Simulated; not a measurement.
`[GeH3][SiH]1CN1` and `S[SiH]1CN1` differ in one atom or group.

PBE0-D4/def2-TZVP geometries, multiplicity 1. Each molecule was computed in one conformer, which needn't be the lowest.

Scalar relativity is left out up to krypton.

```csv
property,`[GeH3][SiH]1CN1`
size of the dipole moment (B3LYP/def2-TZVPP) / D,1.13
HOMO–LUMO gap (PBE/def2-TZVPP) / eV,4.22
HOMO energy (ωB97M-V/def2-TZVPP) / eV,-8.91
HOMO energy (PBE/def2-TZVPP) / eV,-5.47
LUMO energy (ωB97M-V/def2-TZVPP) / eV,1.29
LUMO energy (PBE0/def2-TZVPP) / eV,-0.46
```

Q: What does the change do to each property? (An estimate is asked.)

A: Computed: 
```tsv
property	`S[SiH]1CN1`	shift
size of the dipole moment (B3LYP/def2-TZVPP) / D	1.09	-0.04
HOMO–LUMO gap (PBE/def2-TZVPP) / eV	4.89	0.67
HOMO energy (ωB97M-V/def2-TZVPP) / eV	-9.06	-0.15
HOMO energy (PBE/def2-TZVPP) / eV	-5.58	-0.11
LUMO energy (ωB97M-V/def2-TZVPP) / eV	1.96	0.67
LUMO energy (PBE0/def2-TZVPP) / eV	0.25	0.71
```

With PBE0 the HOMO falls by 0.14 eV and the LUMO rises by 0.71 eV, so the gap widens by about 0.85 eV. PBE moves the HOMO by -0.11 eV and ωB97M-V by -0.15 eV. Dipoles are sizes alone; their direction can turn.

B3LYP here is the variant with VWN-RPA as its local correlation; programs differ in this.

Positive LUMOs are unbound, so they and the gaps depend on the basis.

Wall times of runs on species here (9 to 11 atoms): PBE0-D4/def2-TZVPP single point (2 runs), 3.6 to 3.9 s each on 2 to 4 threads; B97M-V/def2-TZVPP single point, 11 s on 2 threads; PBE0-D4/def2-TZVP relaxation (2 runs), 41 to 56 s each on 2 to 4 threads; PBE0-D4/def2-TZVP vibrational analysis, 3.2 min on 2 threads. They ran on Arm Neoverse V1 or Intel Xeon Platinum 8259CL. The hosts were shared, and the program was a development build.
